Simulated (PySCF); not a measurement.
Family: (BN)n rings. Gas-phase values, no solvent. Each species was relaxed from one start; no search for lower structures was made at this level. Multiplicities of some members were assumed.

Method: PBE0-D3(BJ)/def2-SVP // CAM-B3LYP-D3(BJ)/def2-SVP (PySCF). All candidates: neutral, multiplicity 1. 

```
Quantity          Value
-------------  --------
LUMO           -1.17 eV
HOMO–LUMO gap   6.70 eV
dipole moment    0.00 D
```

Task: Name which member has these values.
A) cyclo-B9N9
B) cyclo-B11N11
C) cyclo-B5N5
D) cyclo-B6N6

Result: A, cyclo-B9N9. The others give cyclo-B6N6: -1.35 eV, 6.38 eV, 0.00 D; cyclo-B11N11: -1.31 eV, 6.45 eV, 0.00 D; cyclo-B5N5: -0.35 eV, 8.02 eV, 0.00 D
